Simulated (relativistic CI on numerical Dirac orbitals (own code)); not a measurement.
# Slater and spin-orbit integrals, Lv⁹⁰⁺

Method of calculation: Dirac-Coulomb-Breit CI, separate exchange-only KLI orbitals for each configuration, QED by a radiative potential, unscaled Slater integrals (own radial code, finite nucleus).

Slater integrals F^k, G^k are unscaled and averaged over j, outside the closed core [Ne]; ζ comes from projecting the Hamiltonian with its Breit term on Σ l·s of the shell.

- 3s2.3p6.3d8: F^2(3d,3d) = 1.0256e+06, F^4(3d,3d) = 661370, ζ(3d) = 1.8274e+06 cm⁻¹; <r>(3d) = 0.09903, <r^2>(3d) = 0.01139 (bohr units).
- 3s2.3p5.3d9: ζ(3p) = 1.8374e+07, F^2(3p,3d) = 909340, G^1(3p,3d) = 982600, G^3(3p,3d) = 645970, ζ(3d) = 1.8208e+06 cm⁻¹; <r>(3p) = 0.105, <r^2>(3p) = 0.01304, <r>(3d) = 0.09907, <r^2>(3d) = 0.0114 (bohr units).
- 3s2.3p4.3d10: F^2(3p,3p) = 881530, ζ(3p) = 1.8379e+07 cm⁻¹; <r>(3p) = 0.105, <r^2>(3p) = 0.01304 (bohr units).

**Question.** Give the Racah parameters of the d shell in 3s2.3p6.3d8.

**Answer.** B = F²/49 − 5F⁴/441 = 13432 cm⁻¹ and C = 35F⁴/441 = 52490 cm⁻¹.

Averages of the first 10 configurations, taken without configuration mixing, which lowers the lowest level and can move excited configurations by several eV; other configurations of the list can lie among them:

```tsv
Configuration	Parity	States	Average energy above the lowest level (eV)
3s2.3p6.3d8	even	45	465.8
3s2.3p5.3d9	odd	60	2630.6
3s2.3p4.3d10	even	15	4810.3
3s.3p6.3d9	even	20	5384.4
3p6.3d10	even	1	10324.7
3s2.3p6.3d7.4s	even	240	5003.5
3s.3p5.3d10	odd	12	7546.4
3s2.3p6.3d7.4p	odd	720	6050.3
3s2.3p6.3d7.4d	even	1200	6882.6
3s2.3p4.3d9.4s	even	300	9321.4
```

Timing: the calculation behind this needed 1.7 s of wall time on one thread (processor not recorded).
